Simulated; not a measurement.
Reaction (redistribution): `C=C=NB(C)C` + `BCB` → `BB(C)C` + `BCN=C=C`

Computed with an electronic-structure code on PBE0-D4/def2-TZVP structures; ΔE is electronic, products minus reactants. CCSD(T)/CBS adds triple-zeta CCSD(T) − MP2 to the extrapolated MP2 energy (def2 sets, frozen cores). DFT in def2-TZVPP. B3LYP here is the variant with VWN-RPA as its local correlation; programs differ in this. Each species was taken in one conformer, which may not be the lowest.

`C=C=NB(C)C`:

Cartesian coordinates in Å:
```
C 0.800 -2.108 2.316
C 0.475 -1.252 1.376
N 0.180 -0.474 0.522
B -0.167 0.438 -0.480
C -0.977 -0.072 -1.727
C 0.268 1.941 -0.325
H 1.376 -1.784 3.171
H 0.492 -3.142 2.239
H -1.389 -1.076 -1.611
H -0.316 -0.082 -2.602
H -1.790 0.616 -1.976
H 0.688 2.325 -1.259
H -0.621 2.551 -0.125
H 0.981 2.118 0.481
```

`BCB`:

Cartesian coordinates in Å:
```
B -0.067 -1.154 0.576
C 0.105 -0.159 -0.600
B -0.116 1.283 -0.074
H 0.661 -1.086 1.524
H -0.927 -1.987 0.566
H -0.451 -0.409 -1.502
H 1.197 -0.180 -0.773
H -0.999 1.972 -0.497
H 0.598 1.720 0.782
```

`BB(C)C`:

Cartesian coordinates in Å:
```
B -0.381 -1.508 -0.874
B -0.028 -0.112 -0.065
C 1.463 0.318 0.202
C -1.173 0.831 0.464
H -0.461 -2.570 -0.318
H -0.575 -1.532 -2.060
H 2.212 -0.100 -0.473
H 1.699 -0.065 1.206
H 1.589 1.404 0.255
H -1.314 1.585 -0.324
H -0.885 1.385 1.363
H -2.146 0.364 0.624
```

`BCN=C=C`:

Cartesian coordinates in Å:
```
B -2.074 0.083 -0.443
C -0.775 0.798 0.021
N 0.446 0.398 -0.647
C 1.339 -0.233 -0.128
C 2.345 -0.912 0.359
H -3.093 0.379 0.110
H -2.079 -0.721 -1.325
H -0.694 0.735 1.118
H -0.950 1.865 -0.186
H 2.351 -1.993 0.308
H 3.184 -0.399 0.811
```

```json
{"level": "PBE-D4", "ΔE (kJ/mol)": "215.4", "difference from CCSD(T)/CBS": "-1.4"}
{"level": "r2SCAN-D4", "ΔE (kJ/mol)": "222.0", "difference from CCSD(T)/CBS": "5.2"}
{"level": "PBE0-D4", "ΔE (kJ/mol)": "216.8", "difference from CCSD(T)/CBS": "0.0"}
{"level": "B3LYP-D4", "ΔE (kJ/mol)": "217.4", "difference from CCSD(T)/CBS": "0.6"}
{"level": "ωB97X-V", "ΔE (kJ/mol)": "208.5", "difference from CCSD(T)/CBS": "-8.3"}
{"level": "ωB97M-V", "ΔE (kJ/mol)": "217.7", "difference from CCSD(T)/CBS": "0.9"}
{"level": "B2PLYP", "ΔE (kJ/mol)": "220.4", "difference from CCSD(T)/CBS": "3.6"}
{"level": "PBE", "ΔE (kJ/mol)": "215.3", "difference from CCSD(T)/CBS": "-1.5"}
{"level": "r2SCAN", "ΔE (kJ/mol)": "221.9", "difference from CCSD(T)/CBS": "5.1"}
{"level": "PBE0", "ΔE (kJ/mol)": "216.8", "difference from CCSD(T)/CBS": "0.0"}
{"level": "B3LYP", "ΔE (kJ/mol)": "217.3", "difference from CCSD(T)/CBS": "0.5"}
{"level": "HF/def2-TZVPP", "ΔE (kJ/mol)": "210.3", "difference from CCSD(T)/CBS": "-6.5"}
{"level": "MP2/def2-TZVPP", "ΔE (kJ/mol)": "227.7", "difference from CCSD(T)/CBS": "10.9"}
{"level": "SCS-MP2/def2-TZVPP", "ΔE (kJ/mol)": "219.4", "difference from CCSD(T)/CBS": "2.6"}
{"level": "CCSD/def2-TZVPP", "ΔE (kJ/mol)": "214.2", "difference from CCSD(T)/CBS": "-2.6"}
{"level": "CCSD(T)/def2-TZVPP", "ΔE (kJ/mol)": "216.5", "difference from CCSD(T)/CBS": "-0.3"}
{"level": "HF/def2-QZVPP", "ΔE (kJ/mol)": "210.5", "difference from CCSD(T)/CBS": "-6.3"}
{"level": "MP2/def2-QZVPP", "ΔE (kJ/mol)": "228.0", "difference from CCSD(T)/CBS": "11.2"}
{"level": "SCS-MP2/def2-QZVPP", "ΔE (kJ/mol)": "219.7", "difference from CCSD(T)/CBS": "2.9"}
{"level": "HF/CBS(def2)", "ΔE (kJ/mol)": "210.5", "difference from CCSD(T)/CBS": "-6.3"}
{"level": "MP2/CBS(def2)", "ΔE (kJ/mol)": "228.1", "difference from CCSD(T)/CBS": "11.3"}
{"level": "CCSD/CBS(def2)", "ΔE (kJ/mol)": "214.6", "difference from CCSD(T)/CBS": "-2.2"}
{"level": "CCSD(T)/CBS", "ΔE (kJ/mol)": "216.8", "difference from CCSD(T)/CBS": "0"}
```

Largest T1 diagnostic among the species: 0.014.

In def2-TZVPP, CCSD(T) changes the Hartree–Fock value by +6.1 kJ/mol (the triples alone add +2.3 kJ/mol) and MP2 changes it by +17.4 kJ/mol.

CCSD(T)/CBS has its own doubt, a few kJ/mol and more with outer-core shells, so smaller differences from it don't rank the levels.

Wall times of runs on species here (9 to 14 atoms): PBE0-D4/def2-TZVPP single point (4 runs), 1.9 to 3.8 s each; B3LYP-D4/def2-TZVPP single point (4 runs), 2.5 to 6.5 s each; wB97X-V/def2-TZVPP single point (4 runs), 5.5 to 10 s each; wB97M-V/def2-TZVPP single point (4 runs), 7 to 15 s each; PBE0-D4/def2-TZVP relaxation (4 runs), 13 s to 1.7 min each; CCSD(T)/def2-TZVPP single point (4 runs), 20 s to 19 min each. They ran on 2 to 4 threads of Arm Neoverse V1 or Arm Neoverse V2. The hosts were shared with other jobs. The program was a development build.
